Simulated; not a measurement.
# Counterpoise correction, worked out

The pair of CH$_{2}$O (SMILES C=O, atoms 1–4) and SiH$_{4}$O (SMILES [SiH3]O, atoms 5–10), both closed shells, in one local arrangement (a lower one may exist), relaxed at PBE0-D4/def2-TZVP:

```xyz
10
angstrom
C 0.3353 0.0631 -2.3652
O -0.4215 0.6174 -1.6210
H 1.0915 -0.6565 -1.9970
H 0.3126 0.2454 -3.4564
Si -0.1879 -0.0093 1.1594
O 0.0786 -0.4809 2.7248
H 0.0180 1.4557 1.0217
H 0.8233 -0.7729 0.3904
H -1.5690 -0.3655 0.7434
H -0.4809 -0.0964 3.3999
```

Basis: def2-TZVPPD; cores frozen in the correlated methods.

CCSD(T) total energies in eV:

| system | geometry | basis functions | energy |
| --- | --- | --- | --- |
| pair | pair | all | -13087.89183 |
| CH$_{2}$O | as in the pair | all (partner as ghosts) | -3111.36184 |
| SiH$_{4}$O | as in the pair | all (partner as ghosts) | -9976.40922 |
| CH$_{2}$O | as in the pair | its own | -3111.35063 |
| SiH$_{4}$O | as in the pair | its own | -9976.39785 |
| CH$_{2}$O | free (PBE0-D4 minimum) | its own | -3111.34808 |
| SiH$_{4}$O | free (PBE0-D4 minimum) | its own | -9976.40583 |

Work out the interaction energy with and without the counterpoise correction, the superposition error, and the binding energy from the relaxed fragments.

Without correction: -13087.89183 − (-3111.35063) − (-9976.39785) = -0.14335 eV.
With correction (each fragment in the whole basis): -13087.89183 − (-3111.36184) − (-9976.40922) = -0.12077 eV = -2.79 kcal/mol.
The superposition error is the difference, 0.02258 eV, 16 % of the uncorrected value: each fragment borrows its partner's functions.
Deformation from the free shapes: -0.00255 eV for CH$_{2}$O and 0.00798 eV for SiH$_{4}$O (a small negative value is possible, since the free shapes are minima of another method).
Binding energy from relaxed fragments: -0.12077 + (-0.00255) + 0.00798 = -0.11534 eV = -2.66 kcal/mol (electronic, without zero-point energy; negative means bound). For comparison, the corrected interaction energy by CCSD(T) at an estimated basis limit (MP2 extrapolated from triple and quadruple zeta, plus CCSD(T) − MP2 in triple zeta) is -0.142 eV; triple zeta with the correction binds less.

No T1 diagnostic of these runs exceeds 0.017.

For scale, one of the runs: CCSD(T)/def2-TZVPPD, 267 basis functions, launched by `dft run in.yaml --threads 4 --pin off --events-out ev --progress --plain --max-ram 9574MiB`. Hardware: 4 CPU threads of an Arm Neoverse V2, shared host. Wall time 2.6 min; peak host memory 6.7 GiB.
